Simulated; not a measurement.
Reactions of C₂H₆AsN, SMILES `C=N[AsH]C`.

Isolated molecules relaxed with PBE0-D4/def2-TZVP; ΔE leaves out vibrations. CBS: MP2 limit from def2 TZ/QZ plus the TZ coupled-cluster correction, frozen cores. This one scheme is used for every species, atoms too. For atomizations the MP2-based limit and the directly extrapolated one differ by several kJ/mol either way, and by 10 to 25 for some Ge, Se and Sn compounds, so smaller differences from it don't rank the levels. No spin–orbit coupling; open shells (•) take unrestricted orbitals. Spin–orbit coupling would lower the free atoms: a little for C. For As outer-core shells are correlated without core-valence functions, so the limit isn't a true one: a few kJ/mol of doubt a bond, and 10 to 20 or more in all where bonds break to atoms. Scalar relativity is left out up to krypton. Each species was taken in one conformer, which may not be the lowest.

| reaction | CCSD(T)/CBS(def2) (kJ/mol) |
| --- | --- |
| `C=N[AsH]C` + ethane → `CC[AsH]C` + `C=N` | ? |
| `C=N[AsH]C` + `C[SiH3]` → `C[AsH]C[SiH3]` + `C=N` | 2 |
| `C=N[AsH]C` + `[AlH3]` → `C[AsH][AlH2]` + `C=N` | ? |
| `C=N[AsH]C` + CH₄ → `C[AsH]C` + `C=N` | 11 |
| `C=N[AsH]C` + `N[SiH3]` → `C[AsH]N[SiH3]` + `C=N` | -5 |
| `C=N[AsH]C` → As• + 2 C• + 6 H• + N• | 3501 |
| `C=N[AsH]C` + CH₃NH₂ → `CN[AsH]C` + `C=N` | 4 |

Q: Fill in the missing values. (Estimate.)

A: The calculation gave: `C=N[AsH]C` + ethane → `CC[AsH]C` + `C=N`: +5.4 kJ/mol; `C=N[AsH]C` + `[AlH3]` → `C[AsH][AlH2]` + `C=N`: -77.3 kJ/mol.

Largest T1 diagnostic: 0.012, for `C=N[AsH]C`.

Wall-clock times of runs on species here (4 to 13 atoms): PBE0-D4/def2-TZVP relaxation (14 runs), 0.85 to 64 s each; PBE0-D4/def2-TZVP vibrational analysis (13 runs), 1.7 s to 3.7 min each. They ran on 2 to 4 threads of various AMD EPYC, Arm Neoverse and Intel Xeon processors (where recorded). Some hosts were shared, and the program was a development build.
